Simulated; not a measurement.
All-electron atom: Sg+ in [Rn] 5f14 6d3 7s2.

Calculated with a radial shooting solver on a logarithmic mesh with Libxc functionals: scalar-relativistic Kohn-Sham, PBE, spin-polarised, spherical densities, finite nucleus; open shells are filled with parallel spins first (spin-orbit coupling, left out, can overturn this in heavy ions); Fermi nuclear charge, rms radius 5.97 fm (estimated from 0.836 A^(1/3) + 0.57 fm); hard spherical wall at 8 bohr.

Energy parts (eV):
part                       energy
total                 -1100813.88
kinetic                1394561.28
electron-nucleus      -2877040.76
Hartree                 398371.65
exchange-correlation    -16706.06

Orbitals (lengths in bohr, moments of r in powers of bohr; <r^-3> diverges for s and p1/2; r(90%) holds 90 % of the orbital's charge):
orbital  occ.  eigenvalue (eV)  r(90%)  <r^-3>      <r^2>       <r^4>
1s up       1        -165709.6  0.0205       -  0.0001702   8.798e-08
1s down     1        -165709.6  0.0205       -  0.0001702   8.798e-08
2s up       1        -32853.77  0.0718       -   0.002493  0.00001112
2s down     1        -32853.71  0.0718       -   0.002493  0.00001112
2p up       3        -25611.44  0.0734   89220   0.002455  0.00001216
2p down     3        -25611.38  0.0734   89220   0.002455  0.00001216
3s up       1        -8667.276   0.174       -    0.01609   0.0003926
3s down     1        -8667.260   0.174       -    0.01609   0.0003926
3p up       3        -6717.018   0.189   22920    0.01853   0.0005380
3p down     3        -6717.001   0.189   22920    0.01853   0.0005379
3d up       5        -5388.839   0.179    2179    0.01569   0.0004271
3d down     5        -5388.800   0.179    2179    0.01569   0.0004271
4s up       1        -2397.339   0.362       -    0.07227    0.007439
4s down     1        -2397.290   0.362       -    0.07227    0.007439
4p up       3        -1764.505   0.403    6482    0.08872     0.01138
4p down     3        -1764.461   0.403    6482    0.08872     0.01138
4d up       5        -1258.325   0.425   576.2    0.09568     0.01387
4d down     5        -1258.272   0.425   576.2    0.09568     0.01387
4f up       7        -766.8671   0.421   134.5    0.08818     0.01323
4f down     7        -766.8181   0.421   134.5    0.08818     0.01322
5s up       1        -587.8592   0.712       -     0.2861      0.1138
5s down     1        -587.7379   0.712       -     0.2862      0.1138
5p up       3        -381.1254   0.821    1761     0.3767      0.2006
5p down     3        -381.0251   0.821    1760     0.3767      0.2006
5d up       5        -202.3657   0.957   134.5     0.4966      0.3663
5d down     5        -202.2700   0.957   134.5     0.4962      0.3653
5f up       7         -38.9143    1.34   19.68     0.8867       1.469
5f down     7         -38.5908    1.32   19.85     0.8733       1.409
6s up       1         -99.8923    1.53       -      1.307       2.434
6s down     1         -99.2446    1.52       -      1.295       2.385
6p up       3         -49.8552    1.97   291.2      2.109       6.617
6p down     3         -48.5469    1.96   298.4      2.079       6.438
6d up       3         -12.5278    3.26   10.30      5.310       48.53
6d down     0         -10.7465    3.37   10.21      5.569       55.18
6f up       0           1.5552    6.29  0.1665      23.37       679.6
6f down     0           2.0880    6.37  0.1240      24.46       731.5
7s up       1         -14.7649    3.97       -      8.478       105.4
7s down     1         -13.2396    4.10       -      8.959       118.8
7p up       0          -6.9912    5.32   30.90      15.33       322.5
7p down     0          -6.1240    5.46   26.73      16.25       358.6
7d up       0          -0.3015    6.40   2.436      24.72       762.1
7d down     0           0.1898    6.44   2.555      25.13       788.3

The highest occupied level is 6d up at -12.528 eV. The density falls to 0.001 e/bohr^3 at r = 4.44 bohr. The electron density at the nucleus is 2.341e+07 e/bohr^3 (large components only). Summed over all electrons, <r^2> = 71.84 bohr^2, which gives a Langevin (diamagnetic) susceptibility term of -56.9 x 10^-6 cm^3/mol. The pressure on the wall is 0.0438 GPa. Spin moment in Bohr magnetons: 3. The spin density at the nucleus is -9.72 e/bohr^3 (1s -0.03, 2s -4.02, 3s 1.55, 4s 2.33, 5s 1.01, 6s -81.28, 7s 70.71).

Cost: the run behind this needed 0.47 s of wall time on one thread (processor not recorded).
